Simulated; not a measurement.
Reaction (substitution at a C–Sn bond): `[CH3][Sn]([F])([F])[I]` + `O[SiH2]F` → `CO[SiH2]F` + `[F][SnH]([F])[I]`

Computed with an electronic-structure code on PBE0-D4/def2-TZVP structures; ΔE is electronic, products minus reactants. CCSD(T)/CBS adds triple-zeta CCSD(T) − MP2 to the extrapolated MP2 energy (def2 sets, frozen cores). DFT in def2-TZVPP. B3LYP here is the variant with VWN-RPA as its local correlation; programs differ in this. HSE06 is defined as in plane-wave codes. Elements past krypton have def2 core potentials. For I, Sn outer-core shells are correlated without core-valence functions, which leaves a few kJ/mol of doubt a bond. Each species was taken in one conformer, which may not be the lowest.

```csv
level,ΔE (kJ/mol),difference from CCSD(T)/CBS
LDA (SPW92),95.9,-13.9
PBE-D4,100.7,-9.1
revPBE-D4,98.7,-11.1
BLYP-D4,96.4,-13.4
r2SCAN-D4,102.5,-7.3
B97M-V,93.0,-16.8
PBE0-D4,101.1,-8.7
B3LYP-D4,97.0,-12.8
r2SCANh-D4,102.6,-7.2
r2SCAN0-D4,102.6,-7.2
HSE06-D4,101.3,-8.5
BHLYP-D4,96.0,-13.8
CAM-B3LYP-D4,94.2,-15.6
ωB97X-V,95.7,-14.1
ωB97M-V,100.4,-9.4
PBE-QIDH,105.5,-4.3
PBE,99.8,-10.0
revPBE,100.4,-9.4
BLYP,95.3,-14.5
r2SCAN,102.2,-7.6
PBE0,100.2,-9.6
r2SCANh,102.3,-7.5
r2SCAN0,102.2,-7.6
HSE06,100.3,-9.5
BHLYP,93.6,-16.2
CAM-B3LYP,93.0,-16.8
RPA@PBE/def2-TZVPP,96.9,-12.9
MP2/def2-SVP,91.8,-18.0
CCSD/def2-SVP,81.8,-28.0
CCSD(T)/def2-SVP,82.2,-27.6
MP2/def2-TZVPP,115.5,5.7
SCS-MP2/def2-TZVPP,106.2,-3.6
CCSD/def2-TZVPP,102.8,-7.0
CCSD(T)/def2-TZVPP,105.1,-4.7
HF/def2-QZVPP,85.2,-24.6
MP2/def2-QZVPP,118.0,8.2
SCS-MP2/def2-QZVPP,108.6,-1.2
HF/CBS(def2),85.1,-24.7
MP2/CBS(def2),120.2,10.4
CCSD/CBS(def2),107.5,-2.3
CCSD(T)/CBS,109.8,0
```

Largest T1 diagnostic among the species: 0.013.

At CCSD(T), def2-SVP lies −27.6 kJ/mol from the extrapolated value and def2-TZVPP −4.7 kJ/mol. In def2-TZVPP, CCSD(T) changes the Hartree–Fock value by +19.0 kJ/mol (the triples alone add +2.2 kJ/mol) and MP2 changes it by +29.5 kJ/mol.

CCSD(T)/CBS has its own doubt, a few kJ/mol and more with outer-core shells, so smaller differences from it don't rank the levels.

Wall-clock times of runs on species here (5 to 9 atoms): HSE06-D4/def2-TZVPP single point, 1.7 s on 2 threads; BHLYP-D4/def2-TZVPP single point (4 runs), 1.7 to 3.4 s each on 2 to 4 threads; B3LYP-D4/def2-TZVPP single point (4 runs), 2.2 to 4.8 s each on 2 to 4 threads; r2SCANh-D4/def2-TZVPP single point (4 runs), 3 to 6 s each on 2 to 4 threads; wB97M-V/def2-TZVPP single point (4 runs), 6 to 13 s each on 2 to 4 threads; PBE0-D4/def2-TZVP vibrational analysis (4 runs), 38 s to 2.1 min each on 2 to 4 threads. They ran on AMD EPYC 7R13 or Arm Neoverse V2 (where recorded). Some hosts were shared, so the times are rough. The program was a development build.
